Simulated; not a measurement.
Reactions of CH6FNOTi (`[CH3][Ti]([NH2])([OH])[F]`).

Computed with an electronic-structure code on PBE0-D4/def2-TZVP structures; ΔE is electronic, products minus reactants. CBS: MP2 limit from def2 TZ/QZ plus the TZ coupled-cluster correction, frozen cores. This one scheme is used for every species. DFT in def2-TZVPP. For Ge, Ti outer-core shells are correlated without core-valence functions, which leaves a few kJ/mol of doubt a bond. Scalar relativity is left out up to krypton. Each species was taken in one conformer, which may not be the lowest.

```tsv
reaction	PBE0-D4 (kcal/mol)	ωB97X-V (kcal/mol)
`[CH3][Ti]([NH2])([OH])[F]` + H₂O → `[NH2][Ti]([OH])([OH])[F]` + CH₄	-35.6	-36.9
`[CH3][Ti]([NH2])([OH])[F]` + `[CH3][GeH2][AlH][Cl]` → `[NH2][Ti]([OH])([F])[Cl]` + `[CH3][AlH][GeH2][CH3]`	-3.0	-1.9
`[CH3][Ti]([NH2])([OH])[F]` + H–F → `[NH2][Ti]([OH])([F])[F]` + CH₄	-47.9	-50.0
`[CH3][Ti]([NH2])([OH])[F]` + H₂O → `[CH3][Ti]([OH])([OH])[F]` + NH₃	-13.8	-14.9
`[CH3][Ti]([NH2])([OH])[F]` + `F[Si](Cl)(Cl)Cl` → `[NH2][Ti]([OH])([F])[F]` + `C[Si](Cl)(Cl)Cl`	-19.2	-19.0
`[CH3][Ti]([NH2])([OH])[F]` + HCl → `[NH2][Ti]([OH])([F])[Cl]` + CH₄	-45.3	-44.9
```

Problem. Give the CCSD(T)/CBS values in the same order. (Best estimate.)

Solution. The calculation gave: -33.9, -0.6, -44.7, -12.8, -14.9, -43.4 kcal/mol.

Largest T1 diagnostic: 0.024, for `[NH2][Ti]([OH])([F])[Cl]`.

Wall times of runs on species here: CCSD(T)/def2-TZVPP single point (14 runs), 0.25 s to 4.2 min each. They ran on 2 to 4 threads of various AMD EPYC, Arm Neoverse and Intel Xeon processors (where recorded), plus one NVIDIA H100 GPU for one of the runs. Some shared hosts and GPUs; development build.
